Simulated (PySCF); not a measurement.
AlO (SMILES [O]=[Al]), doublet, at a GFN2-xTB geometry (such geometries of metal compounds can be far from the true shape), with bond 2-1 at 1.25 times its length.

The PySCF input:
```python
from pyscf import gto, scf, dft

mol = gto.M(
    atom='''
Al   -0.00000000   -0.00000000   -0.59815116
O     0.00000000    0.00000000    1.36453233
''',
    basis='cc-pvdz',
    spin=1,
    verbose=4,
)

mf = dft.UKS(mol)
mf.xc = 'pbe'
mf.kernel()
mo_i, mo_e, stable_i, stable_e = mf.stability(internal=True, external=False, return_status=True, nroots=6, tol=1e-6)
print('internally stable:', stable_i, ' externally stable:', stable_e)
if not stable_i:
    umf = mf.copy()
    umf.scf_summary = {}
    umf.kernel(umf.make_rdm1(mo_i, mf.mo_occ))
mf.analyze()
```

The tasks ask about the first SCF solution (`mf`), not the one reached after the stability analysis.

Task: Give the <S^2> at the level PBE/cc-pVDZ (PySCF).

Result: 0.755

Task: Estimate the number of basis functions that PBE/cc-pVDZ returns for this input.

Result: 32

Task: Give the total energy at the level PBE/cc-pVDZ.

Result: -317.3678 Eh

Task: What is the computed dipole moment (PBE/cc-pVDZ)?

Result: 1.67 D

Task: What is the computed nuclear repulsion energy (PBE/cc-pVDZ)?

Result: 28.0404 Eh

The first SCF solution is not the lowest: the stability analysis found it internally unstable, and following the instability led to a lower state at -317.37145 Eh with <S^2> 0.765. The energy, <S^2> and dipole moment above belong to the unstable solution.
